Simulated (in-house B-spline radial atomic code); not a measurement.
Checks on a self-consistent run for No VII (No6+), [Ne] 3s2 (3p1/2)2 (3p3/2)2 3d10 4s2 4p6 4d10 4f14 5s2 5p6 5d10 5f12 6s2 6p6. Level of theory: Dirac-Hartree-Fock, average of the jj configuration, Fermi nucleus of rms radius 5.89892 fm; calculated with a B-spline radial code for spherical atoms.

| orbital | q | ε (Eh) | <1/r> | <r²> | small-component weight |
| --- | --- | --- | --- | --- | --- |
| 1s1/2 | 2 | -5541.08123 | 149.42 | 0.000192803 | 0.16282 |
| 2s1/2 | 2 | -1095.10748 | 38.8074 | 0.00278248 | 0.039296 |
| 2p1/2 | 2 | -1060.33771 | 38.8521 | 0.00186691 | 0.039562 |
| 2p3/2 | 4 | -820.73467 | 25.7118 | 0.00301992 | 0.031822 |
| 3s1/2 | 2 | -293.90983 | 13.9797 | 0.017981 | 0.013799 |
| 3p1/2 | 2 | -278.72732 | 13.9034 | 0.0159496 | 0.013785 |
| 3p3/2 | 2 | -221.32235 | 10.3915 | 0.0219934 | 0.011486 |
| 3d3/2 | 4 | -196.85565 | 10.2983 | 0.0161453 | 0.011387 |
| 3d5/2 | 6 | -185.55634 | 9.68276 | 0.0176611 | 0.010873 |
| 4s1/2 | 2 | -84.82074 | 6.03145 | 0.0806209 | 0.0052708 |
| 4p1/2 | 2 | -77.30735 | 5.93477 | 0.0790574 | 0.0051868 |
| 4p3/2 | 4 | -60.90182 | 4.78278 | 0.102762 | 0.0044092 |
| 4d3/2 | 4 | -49.17990 | 4.59606 | 0.0985941 | 0.0041441 |
| 4d5/2 | 6 | -46.24200 | 4.3718 | 0.105749 | 0.0039398 |
| 4f5/2 | 6 | -30.73312 | 4.16326 | 0.092102 | 0.003623 |
| 4f7/2 | 8 | -29.81594 | 4.07398 | 0.095521 | 0.0035303 |
| 5s1/2 | 2 | -23.03084 | 2.73931 | 0.325266 | 0.0018428 |
| 5p1/2 | 2 | -19.74192 | 2.63353 | 0.343459 | 0.001744 |
| 5p3/2 | 4 | -15.36998 | 2.19362 | 0.443978 | 0.0014374 |
| 5d3/2 | 4 | -10.44813 | 1.98358 | 0.520284 | 0.0012119 |
| 5d5/2 | 6 | -9.76493 | 1.89333 | 0.559914 | 0.0011356 |
| 5f5/2 | 5.1429 | -4.06495 | 1.50659 | 0.865789 | 0.0007581 |
| 5f7/2 | 6.8571 | -3.93267 | 1.46833 | 0.908374 | 0.00072628 |
| 6s1/2 | 2 | -5.94637 | 1.18777 | 1.46123 | 0.0004944 |
| 6p1/2 | 2 | -4.75757 | 1.09763 | 1.68393 | 0.0004338 |
| 6p3/2 | 4 | -3.87453 | 0.913111 | 2.25077 | 0.00032479 |

Electron-electron repulsion V_ee = 12346.8830 hartree.

**Question.** What total energy follows from the eigenvalues?

**Answer.** The eigenvalues count the repulsion twice, so E = Σqε - V_ee = -23961.818 - 12346.883 = -36308.701 hartree; the run printed -36308.701.

**Question.** Does the Dirac virial theorem hold?

**Answer.** For a point nucleus E = -2c²Σq·w, with w the small-component weight. Here Σq·w = 0.96493 and c = 137.0360, so the ratio E/(-2c²Σq·w) is 1.001877; the finite nucleus accounts for the departure from 1.

**Question.** What diamagnetic shielding (Lamb formula) and susceptibility (Langevin formula) do the radii give?

**Answer.** σ = (α²/3)Σq<1/r> = 942.949/(3·137.036²) = 16738 ppm, and χ = -0.79199×10⁻⁶·Σq<r²> = -30.02×10⁻⁶ cm³/mol with Σq<r²> = 37.909 bohr². Both are non-relativistic formulas without the paramagnetism of open shells; for so heavy an element the full relativistic shielding is larger by tens of per cent and can be twice as large.

The calculation behind this took 2.7 s of wall time on one thread (processor not recorded).
